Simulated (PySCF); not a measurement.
# A computed series M(OH)3

Computed with PySCF 2.14.0, PBE, def2-SVP on the ligands, density fitting, scalar-relativistic core potentials, no spin-orbit coupling, vacuum. Each member is relaxed from one template within its symmetry. Distances are means of the shortest metal–ligand contacts, charges and spins Mulliken's; removal energies are rigid, with the ligand's formal charge and no counterpoise, so too large; for an anion taken off a cation in vacuum most of it is the attraction of opposite charges, and multiply charged cations can part far more cheaply with an electron moved from ligand to metal. lcecp potentials hold a fixed number of 4f electrons in the core, out of states, spins and gaps.

```json
{"metal": "Yb", "basis on the metal": "lcecp-1-SVP with ECP59", "point group": "D3h", "M–OH (Å)": "2.010", "charge on M (e)": "0.83", "dipole (D)": "0.01", "removal of one OH (eV)": "11.64", "strongest infrared band, degenerate modes summed (cm⁻¹)": "345", "unstable modes (below −25 cm⁻¹)": "0"}
```

Q: Order these by the M–OH distance, lowest first.
A. Er, lcecp-1-SVP with ECP57
B. Eu, lcecp-1-SVP with ECP52
C. Gd, lcecp-1-SVP with ECP53
D. Ac, Stuttgart RSC 1997 with ECP60
E. Dy, lcecp-1-SVP with ECP55

A: A (2.032), E (2.055), C (2.079), B (2.090), D (2.230).

Q: What else do they give?

A: 
| metal | basis on the metal | point group | M–OH (Å) | charge on M (e) | dipole (D) | removal of one OH (eV) | strongest infrared band, degenerate modes summed (cm⁻¹) | unstable modes (below −25 cm⁻¹) |
| --- | --- | --- | --- | --- | --- | --- | --- | --- |
| Eu | lcecp-1-SVP with ECP52 | C3v | 2.090 | 0.87 | 0.71 | 11.15 | 349 | 0 |
| Gd | lcecp-1-SVP with ECP53 | C3v | 2.079 | 0.88 | 0.56 | 11.22 | 343 | 0 |
| Dy | lcecp-1-SVP with ECP55 | C3v | 2.055 | 0.85 | 0.28 | 11.37 | 348 | 0 |
| Er | lcecp-1-SVP with ECP57 | C3v, nearly D3h | 2.032 | 0.84 | 0.07 | 11.51 | 348 | 0 |
| Ac | Stuttgart RSC 1997 with ECP60 | C3v | 2.230 | 0.80 | 2.34 | 10.76 | 369 | 0 |

From Eu to Yb the M–OH distance shrinks by 0.08 Å, the lanthanide contraction, and the energy to remove one OH rises by 0.49 eV.

One start shape was tried for each, so a minimum needn't be the lowest isomer.

Time and hardware: 24 timed runs behind this (inputs of 7 atoms) took 1.3 to 85 s of wall time each (median 30 s), on 2 to 4 threads of various AMD EPYC and Arm Neoverse processors. The hosts were shared, so the times are rough.
